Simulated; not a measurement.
Reactions of `C[S][Al]([NH2])[F]`.

Calculated with an electronic-structure code (gas phase, PBE0-D4/def2-TZVP geometries, no zero-point term in ΔE). CCSD(T)/CBS is the MP2 limit (def2-TZVPP, def2-QZVPP) plus CCSD(T) − MP2 in def2-TZVPP, frozen cores. This one scheme is used for every species. Triplets are unrestricted, without spin–orbit coupling. For Br, Ge outer-core shells are correlated without core-valence functions, which leaves a few kJ/mol of doubt a bond. Scalar relativity is left out up to krypton. Each species was taken in one conformer, which may not be the lowest.

Task: Order these by ΔE at CCSD(T)/CBS, lowest first. (Best estimate.)
A. `C[S][Al]([NH2])[F]` + `C[O][GeH3]` → `CC[O][GeH3]` + `[NH2][Al]([F])[SH]`
B. `C[S][Al]([NH2])[F]` + PH₃ → `[NH2][Al]([F])[PH2]` + CH₃SH
C. `C[S][Al]([NH2])[F]` → `[CH2]` (triplet) + `[NH2][Al]([F])[SH]`
D. `C[S][Al]([NH2])[F]` + H₂ → `C[S][AlH][F]` + NH₃
E. `C[S][Al]([NH2])[F]` + HBr → `[NH2][Al]([F])[Br]` + CH₃SH
F. `C[S][Al]([NH2])[F]` + H–F → `C[S][Al]([F])[F]` + NH₃
G. `C[S][Al]([NH2])[F]` + `N[SiH3]` → `[NH2][Al]([F])[NH][SiH3]` + CH₃SH
H. `C[S][Al]([NH2])[F]` + CH₄ → `C[S][Al]([CH3])[F]` + NH₃

Result: F (-89.2 kJ/mol), E (-58.8 kJ/mol), A (-36.2 kJ/mol), G (+1.1 kJ/mol), B (+54.1 kJ/mol), D (+69.6 kJ/mol), H (+90.0 kJ/mol), C (+413.8 kJ/mol).

Largest T1 diagnostic: 0.013, for PH₃.

Wall times of runs on species here (2 to 12 atoms): PBE0-D4/def2-TZVPP single point (19 runs), 0.05 to 7.5 s each; MP2/def2-QZVPP single point (9 runs), 9 to 42 s each. They ran on 2 to 4 threads of various AMD EPYC, Arm Neoverse and Intel Xeon processors (where recorded). Some hosts were shared with other jobs. The program was a development build.
